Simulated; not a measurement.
Pr XXXVIII, configuration [Ar] 3d4. Calculated with a radial shooting solver on a logarithmic mesh with Libxc functionals: scalar-relativistic Kohn-Sham, LDA (Slater exchange, Perdew-Zunger correlation), spin-polarised, spherical densities, point nucleus; open shells are filled with parallel spins first (spin-orbit coupling, left out, can overturn this in heavy ions).

Local quantities along the radius. ELF = 1/(1 + alpha^2) is the electron localisation function; alpha = (tau - tau_W)/tau_unif compares the Pauli kinetic energy density with that of the uniform gas (summed over spins). tau is taken from the large components.

r (bohr)    ELF    alpha
0.001547  0.999  0.02477
0.001731  0.999  0.02528
0.001952  0.999  0.02599
0.0022    0.999  0.02688
0.002481  0.999  0.02801
0.002797  0.999  0.02941
0.003154  0.999  0.03114
0.003556  0.999  0.03328
0.004009  0.999  0.03593
0.004521  0.998  0.03923
0.005097  0.998  0.04335
0.005701  0.998  0.04818
0.006428  0.997  0.05472
0.007247  0.996  0.06318
0.008171  0.995  0.07426
0.009213  0.992  0.08901
0.01039   0.988   0.1090
0.01171   0.982   0.1365
0.01321   0.970   0.1751
0.01489   0.950   0.2301
0.01679   0.913   0.3091
0.01893   0.849   0.4225
0.02117   0.755   0.5699
0.02387   0.622   0.7792
0.02691   0.485    1.030
0.03035   0.381    1.274
0.03421   0.331    1.421
0.03858   0.338    1.399
0.04349   0.400    1.224
0.04904   0.507   0.9868
0.05529   0.625   0.7744
0.06234   0.720   0.6243
0.06973   0.771   0.5445
0.07862   0.786   0.5220
0.08864   0.752   0.5747
0.09995   0.649   0.7350
0.1127    0.477    1.048
0.1271    0.317    1.469
0.1433    0.257    1.700
0.1615    0.317    1.468
0.1821    0.486    1.029
0.2053    0.669   0.7036
0.2315    0.779   0.5330
0.259     0.821   0.4676
0.292     0.822   0.4653
0.3292    0.782   0.5276
0.3712    0.685   0.6784
0.4185    0.505   0.9907
0.4718    0.268    1.654
0.532     0.089    3.193
0.5998    0.019    7.218
0.6763    0.003    19.42
0.7625    0.000    63.29
0.8529    0.000    230.9
0.9616    0.000     1158

On this mesh the ELF has minima near r = 0.034, 0.14 bohr, which separate the shells, and maxima near 0.079 (0.79), 0.29 (0.82).

Cost: the run behind this took 0.15 s of wall time on one thread (processor not recorded).
